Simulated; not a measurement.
Results of a calculation; reference values are marked as such.
Db+, 104 electrons, occupied as [Rn] 5f14 6d2 7s1 7f1 (not the ground configuration). Code: a radial shooting solver on a logarithmic mesh with Libxc functionals. Model: Dirac Kohn-Sham, PBE, spin-unpolarised, spherical densities, finite nucleus; open shells fill j = l - 1/2 first; Fermi nuclear charge, rms radius 5.96 fm (estimated from 0.836 A^(1/3) + 0.57 fm).

Unscreened Slater integrals over Kohn-Sham orbitals (cm^-1). Large and small components are both included. Empty in this configuration: 6d5/2.

| integral | value |
|---|---|
| F0(7f5/2,7f5/2) | 14246 |
| F2(7f5/2,7f5/2) | 7182.0 |
| F4(7f5/2,7f5/2) | 4992.1 |
| F0(7f5/2,6d3/2) | 20964 |
| F2(7f5/2,6d3/2) | 3034.6 |
| G1(7f5/2,6d3/2) | 1880.5 |
| G3(7f5/2,6d3/2) | 1150.1 |
| F0(7f5/2,7s1/2) | 20729 |
| G3(7f5/2,7s1/2) | 2241.6 |
| F0(7f5/2,5f7/2) | 21219 |
| F2(7f5/2,5f7/2) | 846.87 |
| F4(7f5/2,5f7/2) | 217.08 |
| G2(7f5/2,5f7/2) | 135.62 |
| G4(7f5/2,5f7/2) | 104.37 |
| G6(7f5/2,5f7/2) | 81.301 |
| F0(7f5/2,6d5/2) | 20920 |
| F2(7f5/2,6d5/2) | 3283.2 |
| F4(7f5/2,6d5/2) | 1536.1 |
| G1(7f5/2,6d5/2) | 2232.7 |
| G3(7f5/2,6d5/2) | 1359.8 |
| G5(7f5/2,6d5/2) | 955.85 |
| F0(6d3/2,6d3/2) | 94050 |
| F2(6d3/2,6d3/2) | 49600 |
| F0(6d3/2,7s1/2) | 78693 |
| G2(6d3/2,7s1/2) | 28877 |
| F0(6d3/2,5f7/2) | 117860 |
| F2(6d3/2,5f7/2) | 35669 |
| G3(6d3/2,5f7/2) | 13244 |
| G5(6d3/2,5f7/2) | 10173 |
| F0(6d3/2,6d5/2) | 91110 |
| F2(6d3/2,6d5/2) | 47898 |
| G2(6d3/2,6d5/2) | 47724 |
| G4(6d3/2,6d5/2) | 31615 |
| F0(7s1/2,7s1/2) | 70780 |
| F0(7s1/2,5f7/2) | 89660 |
| G3(7s1/2,5f7/2) | 4556.7 |
| F0(7s1/2,6d5/2) | 77208 |
| G2(7s1/2,6d5/2) | 31281 |
| F0(5f7/2,5f7/2) | 218290 |
| F2(5f7/2,5f7/2) | 109150 |
| F4(5f7/2,5f7/2) | 71775 |
| F6(5f7/2,5f7/2) | 52924 |
| F0(5f7/2,6d5/2) | 111630 |
| F2(5f7/2,6d5/2) | 31636 |
| F4(5f7/2,6d5/2) | 15623 |
| G1(5f7/2,6d5/2) | 13464 |
| G3(5f7/2,6d5/2) | 10907 |
| G5(5f7/2,6d5/2) | 8445.5 |
| F0(6d5/2,6d5/2) | 88471 |
| F2(6d5/2,6d5/2) | 46637 |
| F4(6d5/2,6d5/2) | 30866 |

Run time: the run behind this took 0.29 s of wall time on one thread (processor not recorded).
